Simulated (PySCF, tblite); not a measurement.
Isomers of C6H11FN2Si, one GFN2-xTB conformer each. Single-point energies are computed at PBE0/pcSseg-1 (PySCF, gas phase, no added dispersion term), electronic only.

```tsv
SMILES	GFN2-xTB relative energy (kcal/mol)
CC(C)n1nc(F)cc1[SiH3]	0.0
CN[SiH2][C@H](C)/C(C#N)=C/F	35.6
```

Conformers: `[CH3:1][CH:2]([CH3:3])[n:4]1[n:5][c:6]([F:7])[cH:8][c:9]1[SiH3:10]` with C1–C2–N4–N5 -61°; `[CH3:1][NH:2][SiH2:3][C@H:4]([CH3:5])/[C:6]([C:7]#[N:8])=[CH:9]/[F:10]` with C1–N2–Si3–C4 179°, N2–Si3–C4–C5 -164°, Si3–C4–C6–C7 -77°.

Problem. What does PBE0/pcSseg-1 give for the same structures?

Solution. 
| SMILES | PBE0/pcSseg-1 E (Eh) | PBE0/pcSseg-1 (kcal/mol) | GFN2-xTB (kcal/mol) | point group |
| --- | --- | --- | --- | --- |
| CC(C)n1nc(F)cc1[SiH3] | -733.39674 | 0.0 | 0.0 | Cs |
| CN[SiH2][C@H](C)/C(C#N)=C/F | -733.38222 | 9.1 | 35.6 | C1 |

Both levels put the same isomer lowest. As drawn, the lower has an aromatic ring and an N–N linkage, which the higher lacks; the higher has a C≡N group, an N–H bond and a C=C bond outside aromatic rings, which the lower lacks.

Problem. Which frontier levels, dipoles and rotational constants go with these structures?

Solution. 
```tsv
SMILES	HOMO (eV, PBE0/pcSseg-1)	LUMO (eV)	dipole (D)	A, B, C (MHz)
CC(C)n1nc(F)cc1[SiH3]	-7.13	-0.23	3.37	1234, 1013, 636.2
CN[SiH2][C@H](C)/C(C#N)=C/F	-6.86	-1.35	3.80	1470, 751.0, 580.0
```

Problem. What happens when harmonic zero-point energies from GFN2-xTB frequencies are added?

Solution. 
| SMILES | ZPE (kcal/mol) | electronic (kcal/mol) | with ZPE (kcal/mol) |
| --- | --- | --- | --- |
| CC(C)n1nc(F)cc1[SiH3] | 99.5 | 0.0 | 0.0 |
| CN[SiH2][C@H](C)/C(C#N)=C/F | 99.2 | 9.1 | 8.8 |

The zero-point energies span 0.3 kcal/mol. The order is unchanged.

Wall time of the runs with 21 atoms in the input: PBE0/pcSseg-1 NMR shielding in PySCF (2 runs), 32 to 55 s each. They ran on one thread of AMD EPYC 9R45 or Arm Neoverse V1. The times give a sense of scale. The hosts were shared with other jobs, which can slow a run.
